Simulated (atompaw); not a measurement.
Building the PAW (atompaw) potential for Nd (LDA (PW92), scalar-relativistic).

- Element: Nd (Z = 60)
- Generator: atompaw 4.2.0.5
- Type: PAW
- Functional: LDA (PW92)
- Relativity: scalar-relativistic
- Frozen core: [Xe]
- Valence charge: 6
- Reference configuration: 4f3 5d1 6s2 6p0
- Partial waves: 6s (bound): rc 3.00 bohr; 6s channel at 3.9 Ry: rc 3.00 bohr; 6p (bound, empty): rc 3.00 bohr; 6p channel at 4.85 Ry: rc 3.00 bohr; 5d (bound): rc 3.00 bohr; 5d channel at 0.1 Ry: rc 3.00 bohr; 4f (bound): rc 1.75 bohr; 4f channel at -0.15 Ry: rc 1.75 bohr
- Local potential: ultrasoft scheme with l = 4 at 1 Ry, radius 2.00 bohr
- Core correction: smooth core density matched at 2.15 bohr
- Augmentation charge: gaussian compensation charge, radius 2.45 bohr; PAW radius 3.00 bohr; waves and projectors: custom polynom vanderbiltortho

Calculated quality:

```
Cutoffs needed                                           : 45 Ry and 70 Ry (the cutoffs (Ry, on a coarse ladder) from which the occupation-weighted sum of valence levels, in a spherical-Bessel basis at the reference potential, stays within 10 and 1 mRy of its value at 400 Ry)
Ghost test                                               : ghost states, extra bound levels that the all-electron valence spectrum of the same l lacks: s at -142.3 eV, p at -32.8 eV; a true bound ghost makes a file unfit for plane-wave use (spherical-Bessel basis up to 400 Ry, 20 bohr box)
Lowest eigenvalue of the overlap operator                : 0.06 (s channel)
Overlap eigenvalues printed by atompaw (projector basis) : 0.0138, 0.048, 0.272, 3.81, 51.4, 1.14e+03, 1.2e+03, 2.64e+03
Share of each valence orbital outside the PAW sphere     : 6s 80 %, 6p 94 %, 5d 38 %, 4f 1 %
```

Generation and tests took about 13 s on one core of a shared server CPU.
